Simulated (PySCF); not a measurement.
# Peak assignment

Numbering as in the mapped SMILES `[CH2:1]=[C:2]1[SiH2:3][O:4][CH:5]=[C:6]1[CH3:7]`. Hydrogens are named by the atom that carries them. Ha(C1) is cis to Si3; Hb(C1) is trans to Si3.

Level of theory: PBE0/pcSseg-1 with gauge-including orbitals, GFN2-xTB structure, in PySCF 2.14 (no solvent, non-relativistic, rapidly exchanging positions averaged, a single conformation).

Chemical shifts δ = σref − σ; TMS for 13C (σ = 186.93 ppm) and 1H (σ = 31.72 ppm), all at this level.

Task: Assign these signals to the numbered atoms. 13C{1H} NMR (computed): δ 159.8, 153.2, 124.9, 123.2, 12.0.

Result: 
| δ (ppm) | atoms | environment | reason |
| --- | --- | --- | --- |
| 159.8 | C5 | alkene carbon bearing oxygen | an sp2 carbon further deshielded by the attached heteroatom |
| 153.2 | C2 | fully substituted alkene carbon | an sp2 carbon of a C=C bond |
| 124.9 | C6 | β carbon of an enol-ether or enamine type C=C | – |
| 123.2 | C1 | terminal =CH2 carbon | the olefinic region |
| 12.0 | C7 | allylic methyl carbon | aliphatic region, no heteroatom directly attached |

C6 and C1 lie closer than the usual error of such a calculation, so a measured spectrum could show them in the other order.

Task: Assign these signals to the numbered atoms. 1H NMR (600 MHz, computed): δ 6.72 (s, 1H), 5.97 (br s, 1H), 5.61 (br s, 1H), 5.30 (s, 2H), 1.86 (s, 3H).

Result: 
| δ (ppm) | atoms | environment | reason |
| --- | --- | --- | --- |
| 6.72 | H(C5) | hydrogen on an alkene carbon bearing oxygen | a vinylic proton, deshielded by the sp2 carbon and the C=C anisotropy |
| 5.97 | Hb(C1) | hydrogen on a terminal =CH2 carbon | a vinylic proton, deshielded by the sp2 carbon and the C=C anisotropy |
| 5.61 | Ha(C1) | hydrogen on a terminal =CH2 carbon | – |
| 5.30 | H(Si3) | hydrogen on a silicon bonded to C, O, in a 5-membered ring | – |
| 1.86 | H(C7) | hydrogen on an allylic methyl carbon | allylic position |

Shifts are as computed. Against solution values, carbons near 30 ppm lie about +3 ppm off and those near 130 ppm about +5 ppm. Of 1211 compounds with measured shifts, 218 miss one by over three times the rms of a fit or turn the order of signals round; such compounds aren't used in these exercises. No couplings were computed; multiplicities are counted from neighbouring protons, with m where these are inequivalent, close in shift, in a saturated or five-membered ring or joined by F or P, and br s for small geminal =CH2 splittings.

Cost: the PBE0/pcSseg-1 NMR shielding run behind this (15 atoms in its input) took 17 s (wall time) on one thread of AMD EPYC 9R45, with a peak memory of 0.75 GiB. The host was shared with other jobs, which can slow a run.
